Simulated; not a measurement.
Consider the substitution at a C–C bond: `CCCCCCCS` + `BO` → `BOCCS` + `CCCCC`.

Isolated molecules relaxed with PBE0-D4/def2-TZVP; ΔE leaves out vibrations. CCSD(T)/CBS adds triple-zeta CCSD(T) − MP2 to the extrapolated MP2 energy (def2 sets, frozen cores). This one scheme is used for every species. Functionals use def2-TZVPP. B3LYP here is the variant with VWN-RPA as its local correlation; programs differ in this. HSE06 is defined as in plane-wave codes. One conformer a species, not always the lowest.

`CCCCCCCS`:

Z-matrix (Å, degrees):
```
C
C 1 1.520
H 1 1.092 2 111.2
H 1 1.094 2 110.9 3 -119.8
H 1 1.092 2 111.9 3 120.1
C 2 1.523 1 114.0 3 176.5
H 2 1.095 1 109.1 3 54.6
H 2 1.097 1 109.5 3 -61.0
C 6 1.522 2 114.0 1 64.9
H 6 1.096 2 108.8 1 -58.3
H 6 1.096 2 109.1 1 -173.6
C 9 1.523 6 114.0 2 173.2
H 9 1.096 6 108.5 2 51.8
H 9 1.096 6 110.0 2 -63.8
C 12 1.520 9 114.0 6 66.6
H 12 1.095 9 109.6 6 -56.0
H 12 1.097 9 109.1 6 -171.9
C 15 1.519 12 113.9 9 178.9
H 15 1.095 12 110.4 9 -58.3
H 15 1.098 12 109.2 9 58.1
S 18 1.815 15 115.0 12 65.1
H 18 1.091 15 111.2 12 -171.1
H 18 1.094 15 110.5 12 -52.4
H 21 1.343 18 96.6 15 65.5
```

`BO`:

Cartesian coordinates in Å:
```
B -0.068 0.092 0.405
O -0.374 -0.371 -0.823
H -0.926 0.025 1.236
H 1.020 0.548 0.635
H 0.348 -0.294 -1.452
```

`BOCCS`:

```xyz
12

B    -0.623   -2.091   -0.490
O     0.050   -1.019   -0.931
C    -0.243    0.294   -0.481
C     0.918    0.823    0.333
S     0.685    2.545    0.825
H    -0.288   -3.156   -0.919
H    -1.519   -1.957    0.302
H    -0.400    0.925   -1.359
H    -1.162    0.291    0.115
H     1.095    0.198    1.210
H     1.829    0.812   -0.269
H    -0.342    2.335    1.664
```

`CCCCC`:

Z-matrix (Å, degrees):
```
C
C 1 1.519
H 1 1.094 2 111.1
H 1 1.092 2 111.7 3 -120.2
H 1 1.094 2 111.1 3 119.5
C 2 1.521 1 112.7 3 -60.0
H 2 1.095 1 109.3 3 62.5
H 2 1.097 1 109.6 3 178.4
C 6 1.523 2 114.5 1 -177.1
H 6 1.098 2 109.2 1 60.1
H 6 1.096 2 108.6 1 -55.0
C 9 1.521 6 114.1 2 -65.1
H 9 1.095 6 108.8 2 172.9
H 9 1.097 6 109.1 2 57.7
H 12 1.092 9 111.9 6 63.4
H 12 1.094 9 110.9 6 -56.8
H 12 1.092 9 111.2 6 -176.6
```

```tsv
level	ΔE (kJ/mol)	difference from CCSD(T)/CBS
LDA (SPW92)	34.3	-3.7
revPBE-D4	35.1	-2.9
BLYP-D4	27.2	-10.8
r2SCAN-D4	31.8	-6.2
B97M-V	32.0	-6.0
PBE0-D4	35.7	-2.3
B3LYP-D4	29.3	-8.7
r2SCANh-D4	33.1	-4.9
r2SCAN0-D4	34.7	-3.3
HSE06-D4	35.4	-2.6
BHLYP-D4	30.3	-7.7
ωB97X-V	32.6	-5.4
ωB97M-V	35.3	-2.7
B2PLYP	28.4	-9.6
PBE-QIDH	37.2	-0.8
PBE	27.3	-10.7
revPBE	23.9	-14.1
BLYP	17.1	-20.9
B3LYP	21.3	-16.7
r2SCAN0	32.2	-5.8
HSE06	30.6	-7.4
BHLYP	23.9	-14.1
CAM-B3LYP	23.6	-14.4
LC-ωPBE	31.8	-6.2
RPA@PBE/def2-TZVPP	33.7	-4.3
HF/def2-SVP	21.4	-16.6
MP2/def2-SVP	42.7	4.7
CCSD/def2-SVP	35.4	-2.6
CCSD(T)/def2-SVP	36.3	-1.7
HF/def2-TZVPP	19.5	-18.5
MP2/def2-TZVPP	43.1	5.1
SCS-MP2/def2-TZVPP	36.6	-1.4
CCSD/def2-TZVPP	35.4	-2.6
CCSD(T)/def2-TZVPP	36.8	-1.2
HF/def2-QZVPP	19.0	-19.0
MP2/def2-QZVPP	43.6	5.6
SCS-MP2/def2-QZVPP	37.2	-0.8
HF/CBS(def2)	18.9	-19.1
MP2/CBS(def2)	44.3	6.3
CCSD/CBS(def2)	36.6	-1.4
CCSD(T)/CBS	38.0	0
```

Largest T1 diagnostic among the species: 0.014.

From PBE to PBE0 (25 % exact exchange), in def2-TZVPP and without D4, ΔE moves by +3.4 kJ/mol. The D4 term adds +8.0 kJ/mol with B3LYP and +5.0 kJ/mol with PBE0; it sums over pairs of atoms, weighted by their polarisabilities, and B3LYP, whose exchange is more repulsive, gets the larger term.

CCSD(T)/CBS has its own doubt, a few kJ/mol and more with outer-core shells, so smaller differences from it don't rank the levels.

Wall times of runs on species here (5 to 24 atoms): HSE06-D4/def2-TZVPP single point, 0.86 s on 2 threads; PBE0-D4/def2-TZVPP single point (4 runs), 0.65 to 8.5 s each on 2 to 4 threads, plus one NVIDIA H100 GPU for 2 of the runs; r2SCAN0-D4/def2-TZVPP single point (4 runs), 1.3 to 7.5 s each on 2 to 4 threads, plus one NVIDIA H100 GPU for 2 of the runs; wB97X-V/def2-TZVPP single point (4 runs), 2.3 to 9.5 s each on 2 to 4 threads, plus one NVIDIA H100 GPU for 2 of the runs; B97M-V/def2-TZVPP single point (4 runs), 2.5 to 13 s each on 2 to 4 threads, plus one NVIDIA H100 GPU for 2 of the runs; CCSD(T)/def2-TZVPP single point (4 runs), 2.5 s to 4.1 min each on 2 to 4 threads, plus one NVIDIA H100 GPU for 2 of the runs. They ran on AMD EPYC 7R13 or Arm Neoverse V2 (where recorded). Some hosts and some GPUs were shared, so the times are rough. The program was a development build.
